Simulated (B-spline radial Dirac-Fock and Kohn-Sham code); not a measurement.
Bh 4f5/2: cross section and angular parameters

System: neutral bohrium, [Rn] 5f14 6d5 7s2 (predicted ground configuration); threshold 835.7 eV (orbital energy of the model). Calculated with a radial finite-basis atomic code, using Dirac-Hartree-Slater photoionisation with a Latter tail; cross sections with all multipoles, angular parameters from the dipole term and its interference with E2.

| hν (eV) | σ (kb) | β | γ | δ |
| --- | --- | --- | --- | --- |
| 987 | 1520 | 0.657 | -0.012 | -0.001 |
| 1140 | 1140 | 0.368 | -0.049 | -0.008 |
| 1480 | 649 | 0.572 | -0.092 | 0.001 |
| 2440 | 176 | 0.951 | 0.019 | 0.060 |
| 2984.4 | 97.1 | 1.030 | 0.144 | 0.086 |
| 3730 | 48.5 | 1.078 | 0.328 | 0.116 |
| 6000 | 9.85 | 1.073 | 0.832 | 0.192 |
| 6290 | 8.34 | 1.067 | 0.888 | 0.202 |
| 6800 | 6.32 | 1.055 | 0.982 | 0.217 |
| 7820 | ? | ? | ? | ? |
| 7970 | 3.55 | 1.024 | 1.179 | 0.253 |
| 8080 | 3.38 | 1.021 | 1.196 | 0.256 |
| 9100 | 2.17 | 0.993 | 1.345 | 0.286 |
| 9251.7 | 2.04 | 0.988 | 1.366 | 0.291 |
| 12000 | 0.755 | 0.916 | 1.697 | 0.368 |

Question: Give the values at 7820 eV.

Answer: σ = 3.81 kb, β = 1.028, γ = 1.155, δ = 0.248.
